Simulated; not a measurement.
Reactions of C3H7FSn, SMILES `C=[C](F)[SnH2][CH3]`.

Gas-phase electronic energies from the program, PBE0-D4/def2-TZVP geometries. CBS: MP2 limit from def2 TZ/QZ plus the TZ coupled-cluster correction, frozen cores. This one scheme is used for every species. def2 core potentials past Kr. For Ga, Sn outer-core shells are correlated without core-valence functions, which leaves a few kJ/mol of doubt a bond. Scalar relativity is left out up to krypton. Each species was taken in one conformer, which may not be the lowest.

Problem. Order these by ΔE at CCSD(T)/CBS, lowest first. (Estimate.)
A. `C=[C](F)[SnH2][CH3]` + `F[SiH3]` → `[CH3][SnH2][SiH2]F` + `C=CF`
B. `C=[C](F)[SnH2][CH3]` → `[F][SnH]1[CH2]C[CH2]1`
C. `C=[C](F)[SnH2][CH3]` → `[CH3][SnH2]/[CH]=C\F`
D. `C=[C](F)[SnH2][CH3]` + `[SiH3]S` → `C=C(F)S[SiH3]` + `[CH3][SnH3]`
E. `C=[C](F)[SnH2][CH3]` + `[F][GaH2]` → `[CH3][SnH2][GaH2]` + `C=C(F)F`
F. `C=[C](F)[SnH2][CH3]` + `[AlH3]` → `[CH3][SnH2][AlH2]` + `C=CF`
G. `C=[C](F)[SnH2][CH3]` + H₂ → `C=[CH][SnH2][CH3]` + H–F
H. `C=[C](F)[SnH2][CH3]` + CH₃SH → `C[S][SnH2][CH3]` + `C=CF`

Solution. B (-141.1 kJ/mol), G (-98.7 kJ/mol), H (-80.4 kJ/mol), F (-60.8 kJ/mol), A (-33.5 kJ/mol), C (-13.5 kJ/mol), D (+28.4 kJ/mol), E (+90.0 kJ/mol).

Largest T1 diagnostic: 0.014, for `[F][GaH2]`.

Wall-clock times of runs on species here (2 to 12 atoms): PBE0-D4/def2-TZVP relaxation (19 runs), 0.15 s to 3.3 min each; PBE0-D4/def2-TZVP vibrational analysis (14 runs), 0.15 s to 4.2 min each. They ran on 2 to 4 threads of various AMD EPYC, Arm Neoverse and Intel Xeon processors (where recorded). Some hosts were shared with other jobs. The program was a development build.
